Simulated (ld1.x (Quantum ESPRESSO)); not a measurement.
# Logarithmic derivatives: cerium, PAW

ld1.x (Quantum ESPRESSO) 7.5 input, shortened:

```
&input
   title='Ce', zed=58., rel=1, dft='PBE', iswitch=3,
   config='[Xe] 4f1 5d1 6s2 6p0'
 /
 &inputp
   pseudotype=3, lpaw=.true., tm=.true., lloc=-1, rcloc=1.85,
   nlcc=.true., new_core_ps=.true.,
   which_augfun='BESSEL', rmatch_augfun=0.80
 /
8
5S  1  0   2.00   0.00  2.55  2.95  0.0
6S  2  0   2.00   0.00  2.55  2.95  0.0
5P  2  1   6.00   0.00  2.30  2.60  0.0
6P  3  1   0.00   0.00  2.30  2.60  0.0
4D  3  2  10.00   0.00  1.10  1.40  0.0
5D  4  2   1.00   0.00  1.10  1.40  0.0
4F  4  3   1.00   0.00  0.95  1.25  0.0
4F  4  3   0.00   1.20  0.95  1.25  0.0
 &test
   configts(1)='4d10 4f1 5s2 5p6 5d1 6s2 6p0'
 /
```

The phase is arctan(r·u′/u) with u = r·R(r), unwrapped; energies in Ry, scanned from -10 to 5 Ry. A pole is an energy at which the radial function vanishes at the test radius. The pseudo phase is shifted by a multiple of π to meet the all-electron one at the reference energy, and phase errors are pseudo minus all-electron; the curves can meet again beyond the range given. Levels narrower than the energy grid can be missing from the lists of poles.

```tsv
channel	radius (bohr)	reference energy (Ry)	poles, all-electron	poles, pseudo	unbroken range about the reference energy with phases within 0.05 rad	phase error 1 Ry above the reference energy (rad)
s	3.19	-0.28	-2.93, 2.21	-2.93, 0.99, 4.95	below 0.1	-0.156
p	3.19	-0.10	-1.56, 3.33	-1.56, 3.25	the whole range	-0.006
d	3.19	-0.22	0.43	0.43	the whole range	+0.000
f	3.19	-0.40	-0.36, 2.86	-0.36, 2.86	the whole range	+0.000
```

The ghost test of this file was not conclusive. Its overlap operator is not positive definite in a basis up to 400 Ry (lowest eigenvalue p -0.02), so the file is unfit for use: the generalised eigenproblem breaks down once the basis is large enough, and its test numbers describe a broken file.

Phases in the d channel:

```tsv
E (Ry)	all-electron	pseudo
-10.00	1.470	1.470
-9.76	1.469	1.469
-9.52	1.468	1.468
-9.28	1.466	1.466
-9.04	1.465	1.465
-8.80	1.464	1.464
-8.56	1.462	1.462
-8.32	1.460	1.460
-8.08	1.459	1.459
-7.84	1.457	1.457
-7.60	1.455	1.455
-7.36	1.453	1.453
-7.12	1.451	1.451
-6.88	1.449	1.449
-6.64	1.447	1.447
-6.40	1.444	1.444
-6.16	1.442	1.442
-5.92	1.439	1.439
-5.68	1.436	1.436
-5.44	1.433	1.433
-5.20	1.429	1.429
-4.96	1.426	1.426
-4.72	1.422	1.422
-4.48	1.418	1.418
-4.24	1.413	1.413
-4.00	1.408	1.408
-3.76	1.402	1.402
-3.52	1.396	1.396
-3.28	1.389	1.389
-3.04	1.381	1.381
-2.80	1.371	1.371
-2.56	1.360	1.361
-2.32	1.347	1.347
-2.08	1.331	1.331
-1.84	1.311	1.312
-1.60	1.285	1.285
-1.36	1.248	1.248
-1.12	1.192	1.192
-0.88	1.094	1.094
-0.64	0.877	0.877
-0.40	0.171	0.171
-0.16	-0.981	-0.981
0.08	-1.377	-1.377
0.32	-1.529	-1.528
0.56	-1.613	-1.613
0.80	-1.675	-1.674
1.04	-1.729	-1.728
1.28	-1.785	-1.784
1.52	-1.852	-1.851
1.76	-1.945	-1.943
2.00	-2.095	-2.090
2.24	-2.386	-2.371
2.48	-2.994	-2.961
2.72	-3.745	-3.715
2.96	-4.156	-4.139
3.20	-4.351	-4.341
3.44	-4.459	-4.452
3.68	-4.527	-4.522
3.92	-4.575	-4.570
4.16	-4.611	-4.606
4.40	-4.639	-4.635
4.64	-4.662	-4.658
4.88	-4.682	-4.678
```

The run behind this took 1.8 s on one thread (processor not recorded).
